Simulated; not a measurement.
Input:
A basis named .json is the Basis Set Exchange file of that set.

Input:
```yaml
crystal:
  periodic: [false, false, false]
  atoms:
    - {symbol: O, position_ang: [0.72648472, -0.37165007, 0.01184410]}
    - {symbol: O, position_ang: [-0.57788575, 0.41299156, -0.01217155]}
    - {symbol: H, position_ang: [-1.18879170, -0.33073200, 0.00261956]}
basis:
  gaussian:
    orbitals: cc-pwCVTZ.json
total_charge: -1
magnetization: {spin_polarized: false}
correlation: {method: ccsd_t, frozen_orbitals: {H: 0, O: 0}}
```

Q: What final total energy does it print?

A: -150.83629 Eh (CCSD(T,full)/cc-pwCVTZ).
